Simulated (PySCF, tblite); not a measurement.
Isomers of C7H12GaN. Computed with GFN2-xTB (tblite): harmonic, unscaled wavenumbers at the GFN2-xTB geometry, gas phase. Against measured fundamentals such values can be off by several per cent, at times by over 20. Modes of hydrogen on gallium can be 10 to 20 % off. One conformer each.

Electronic energies: PBE0-D3(BJ)/def2-SVP at its own geometries (PySCF, gas phase).

```
                         SMILES  electronic energy, lowest = 0 (kcal/mol)
   C=C(C)[C@@H](C#CC)[NH][GaH2]                                      70.9
      C[N@@H+]([GaH3-])c1ccccc1                                      19.1
[CH3][Ga@@H-]([NH3+])[c]1ccccc1                                       0.0
       C[CH2][GaH2-][n+]1ccccc1                                      15.5
```

Question: How do GFN2-xTB zero-point energies change the relative energies?

Answer: 
| SMILES | ZPE (kcal/mol) | of it from modes above 1550 cm⁻¹ | electronic (kcal/mol) | with ZPE, lowest = 0 (kcal/mol) | lowest mode (cm⁻¹) | rings |
| --- | --- | --- | --- | --- | --- | --- |
| [CH3][Ga@@H-]([NH3+])[c]1ccccc1 | 101.7 | 55.5 | 0.0 | 0.0 | 29 | 1 |
| C[CH2][GaH2-][n+]1ccccc1 | 101.8 | 52.2 | 15.5 | 15.6 | 27 | 1 |
| C[N@@H+]([GaH3-])c1ccccc1 | 101.2 | 49.2 | 19.1 | 18.7 | 42 | 1 |
| C=C(C)[C@@H](C#CC)[NH][GaH2] | 99.7 | 53.8 | 70.9 | 68.9 | 18i | 0 |

The zero-point energies span 2.1 kcal/mol, from `C=C(C)[C@@H](C#CC)[NH][GaH2]` to `C[CH2][GaH2-][n+]1ccccc1`. Slightly imaginary modes are left out of the zero-point energy: `C=C(C)[C@@H](C#CC)[NH][GaH2]` 17.8i cm⁻¹. The order is unchanged.

Question: And how do the electronic energies of GFN2-xTB itself compare?

Answer: `[CH3][Ga@@H-]([NH3+])[c]1ccccc1` 25.4; `C[CH2][GaH2-][n+]1ccccc1` 5.9; `C[N@@H+]([GaH3-])c1ccccc1` 0.0; `C=C(C)[C@@H](C#CC)[NH][GaH2]` 50.8 kcal/mol, lowest = 0. Against the energies above, taken from the same isomer `[CH3][Ga@@H-]([NH3+])[c]1ccccc1`, the largest difference is 45.5 kcal/mol. The two levels were optimised apart and needn't hold the same conformer.

Question: What do entropy and thermal enthalpy add at 298.15 K and 1 bar (rigid rotor, harmonic oscillator, one conformer each)?

Answer: 
```
                         SMILES  point group  symmetry number  S (cal/(mol K))  H − H(0) (kcal/mol)  ZPE + H − H(0) − TS (kcal/mol)
[CH3][Ga@@H-]([NH3+])[c]1ccccc1           C1                1            115.1                 8.76                            76.1
       C[CH2][GaH2-][n+]1ccccc1           C1                1            108.5                 7.76                            77.2
      C[N@@H+]([GaH3-])c1ccccc1           C1                1            102.2                 7.32                            78.1
```

Not tabulated: `C=C(C)[C@@H](C#CC)[NH][GaH2]` (lowest mode only 18i cm⁻¹).

Wall-clock times with 21 atoms in the input: PBE0-D3(BJ)/def2-SVP geometry optimisation in PySCF (4 runs), 4 to 31 min each. They ran on one thread of various Arm Neoverse processors. The hosts were shared, so the times are rough.
